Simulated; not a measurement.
Results of a calculation; reference values are marked as such.
Problem. The lawrencium ion Lr+, 102 electrons, occupied as [Rn] 5f14 7p2 (not the ground configuration). Level of theory: scalar-relativistic Kohn-Sham, PBE, spin-unpolarised, spherical densities, finite nucleus; Fermi nuclear charge, rms radius 5.95 fm (estimated from 0.836 A^(1/3) + 0.57 fm) (a radial shooting solver on a logarithmic mesh with Libxc functionals). Some entries of the table are withheld. Estimate them.

orbital  occ.  eigenvalue (eV)  r(max) (bohr)  <r^2> (bohr^2)
1s          2        -153759.6       0.006493       0.0001869
2s          2        -30095.45        0.04015        0.002748
2p          6        -23841.70        0.03566        0.002640
3s          2        -7870.852         0.1147         0.01768
3p          6        -6177.552         0.1206             (1)
3d         10              (2)        0.09921         0.01685
4s          2        -2139.754         0.2543         0.07974
4p          6        -1589.424         0.2777         0.09656
4d         10        -1125.015         0.2801          0.1042
4f         14        -664.5536         0.2385             (3)
5s          2        -509.2149         0.5143          0.3204
5p          6        -331.1543            (4)          0.4182
5d         10        -169.8465         0.6429          0.5596
6s          2         -82.4598          1.071           1.534
6p          6         -41.4545          1.314           2.506
5f         14         -23.5259         0.7624           1.178
7s          0         -13.5675          2.695           10.74
6d          0         -10.7352          1.923           7.281
7p          2          -7.6303          3.801           20.13

Solution. 
(1) 3p <r^2> (bohr^2): 0.02000
(2) 3d eigenvalue (eV): -4959.232
(3) 4f <r^2> (bohr^2): 0.09721
(4) 5p r(max) (bohr): 0.5789

The run behind this took 0.19 s on one thread (processor not recorded).
